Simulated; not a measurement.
The numbers below are computed, except where a source is named.
All-electron atom: Os2+ in [Xe] 4f14 5d4 6s2 (not the ground configuration). Level of theory: scalar-relativistic Kohn-Sham, RPBE, spin-polarised, spherical densities, point nucleus; open shells are filled with parallel spins first (spin-orbit coupling, left out, can overturn this in heavy ions) (a radial shooting solver on a logarithmic mesh with Libxc functionals).

Radial electron density D(r) = 4 pi r^2 rho(r):

r (bohr)  D(r) (e/bohr)   spin D(r)
0.002194          26.82  -0.0000399
0.002534          32.34  -0.0000494
0.00295           39.06  -0.0000622
0.003434          46.69  -0.0000786
0.003966          54.67  -0.0000989
0.004617          63.71   -0.000128
0.005375          73.06   -0.000167
0.006207          81.79   -0.000219
0.007226          90.27   -0.000296
0.008412          97.33   -0.000407
0.009793          102.2   -0.000566
0.01131           104.4   -0.000772
0.01317           104.0    -0.00106
0.01533           101.1    -0.00139
0.0177            97.20    -0.00169
0.02061           93.61    -0.00181
0.02399           92.79    -0.00132
0.02771           96.34    0.000432
0.03225           105.3     0.00494
0.03755           118.3      0.0143
0.04371           131.5      0.0314
0.05048           139.7      0.0578
0.05877           140.0      0.0990
0.06842           131.2       0.154
0.07902           119.0       0.212
0.09199           109.8       0.267
0.1071            110.5       0.292
0.1237            119.6       0.267
0.144             128.9       0.182
0.1676            126.5      0.0614
0.1951            108.7     -0.0266
0.2254            85.90    -0.00684
0.2623            70.02       0.157
0.3054            69.75       0.401
0.3527            77.66       0.563
0.4106            81.28       0.520
0.478             72.55       0.260
0.5521            56.21    -0.00251
0.6427            39.00     -0.0122
0.7482            27.40       0.446
0.871             21.17        1.32
1.006             17.41        2.25
1.171             13.60        2.97
1.363             9.745        3.15
1.574             6.659        2.82
1.833             4.368        2.13
2.134             2.899        1.37
2.464             1.938       0.753
2.869             1.165       0.319
3.34             0.6021      0.0986
3.888            0.2591      0.0173
4.49            0.09506    -0.00185
5.227           0.02471    -0.00265
6.086          0.004549   -0.000859
7.028         0.0006414   -0.000169

D(r) has 4 maxima, at r = 0.0119, 0.0547, 0.152, 0.401 bohr, and minima at 0.0231, 0.0981, 0.282 bohr, inside which lie 1.90, 11.02, 29.86 electrons.

Timing: the calculation behind this took 0.41 s on one thread (processor not recorded).
